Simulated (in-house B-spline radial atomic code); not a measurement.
**RPBE excitations of Cn**

Method: RPBE. Computed with an all-electron radial atomic-structure program (B-spline basis): linear response of the closed shell [Rn] 5f14 6d10 7s2 with the functional's adiabatic kernel; scalar-relativistic (spin-free one-electron X2C), finite nucleus, no spin-orbit coupling, no double excitations, S, P, D and F terms only; shells from n = 5 respond. Only terms of natural parity with L up to 3 were computed.

Spin-orbit coupling is strong here, so these LS terms don't match observed levels.

Command:
```bash
python run_td.py task.json out
```
Settings (radii: box in bohr, nucleus in fm):
```
Z                        112
electrons                112
configuration            [Rn] 5f14 6d10 7s2
hamiltonian              x2c
method                   rpbe,pbe
box_radius               75
rms_radius               6.07159
intervals                75
```

Time taken, with all properties: 7.2 s on 1 thread of Arm Neoverse N1, with other jobs on the host.

The lowest states, in the order of their Tamm-Dancoff energies; the method's threshold (minus the highest occupied level) is 7.998 eV. Labels give the largest channel, * marks a mixed state, and oscillator strengths are full-response dipole values. Semilocal kernels can invert the small singlet-triplet splittings of Rydberg terms. Energies in eV:

```
     state  full response  Tamm-Dancoff  oscillator strength
6d → 7p 3P              ?             ?                    -
6d → 7p 3F          6.785         6.813                    -
6d → 7p 1F              ?             ?                    -
6d → 7p 1P          7.322         7.354                0.111
```

Question: Where does 6d → 7p 3P lie?

Answer: At 6.586 eV in full response, 6.660 eV in Tamm-Dancoff.

Question: Where does 6d → 7p 1F lie?

Answer: At 7.045 eV in full response, 7.048 eV in Tamm-Dancoff.

Question: How large is the singlet-triplet splitting of 6d → 7p (F terms) in Tamm-Dancoff?

Answer: 0.235 eV, from the unrounded values.

Question: What polarisabilities and dispersion coefficient does the method give?

Answer: Dipole 29.11 bohr³, quadrupole 172.4 bohr⁵, C6 343 hartree·bohr⁶ for two such species. Recommended dipole value: 28 ± 2 bohr³ (Schwerdtfeger and Nagle, table of static dipole polarizabilities (2023 update)), which includes relativity and correlation.
